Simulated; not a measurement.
Dispersion coefficients C6 (hartree bohr^6) between ground-configuration atoms and ions, from the Casimir-Polder integral (3/pi) of alpha_A(iw) alpha_B(iw). Method: scalar-relativistic Kohn-Sham, LDA (Slater exchange, VWN5 correlation), spin-polarised, spherical densities, finite nucleus; open shells are filled with parallel spins first (spin-orbit coupling, left out, can overturn this in heavy ions); Fermi nuclear charge, rms radius of each element as measured or else 0.836 A^(1/3) + 0.57 fm; computed with a radial shooting solver on a logarithmic mesh with Libxc functionals. Response by self-consistent Sternheimer equations with the Hartree and adiabatic LDA kernel, the relativistic mass of each level held fixed and spin-orbit coupling left out. For heavy and open-shell atoms this level of theory can miss by tens of per cent.

| C6 | Si | B3+ | Ac | F+ | Fe | Fr+ | Eu+ |
|---|---|---|---|---|---|---|---|
| Si | 342.8 |  |  |  |  |  |  |
| B3+ | 0.3675 | 0.002835 |  |  |  |  |  |
| Ac | 1036 | 1.008 | 3361 |  |  |  |  |
| F+ | 26.65 | 0.07291 | 72.83 | 3.535 |  |  |  |
| Fe | 407.1 | 0.4391 | 1265 | 30.78 | 489.1 |  |  |
| Fr+ | 244.6 | 0.4566 | 684.7 | 26.17 | 283.0 | 211.8 |  |
| Eu+ | 449.1 | 0.5201 | 1431 | 34.38 | 545.0 | 311.2 | 615.3 |

Static polarisabilities (bohr^3): Si ([Ne] 3s2 3p2) 41.88, B3+ ([He]) 0.02092, Ac ([Rn] 6d1 7s2) 183.3, F+ ([He] 2s2 2p4) 1.888, Fe ([Ar] 3d6 4s2) 56.17, Fr+ ([Rn]) 20.49, Eu+ ([Xe] 4f7 6s1) 71.38. The combination rule 2 Ca Cb / ((alpha_b/alpha_a) Ca + (alpha_a/alpha_b) Cb) gives 0.7555 for Ac-B3+, against 1.008 from the integral.

Cost: 7 timed runs behind this took 0.11 to 2.5 s of wall time each (median 0.87 s), on one thread (processor not recorded).
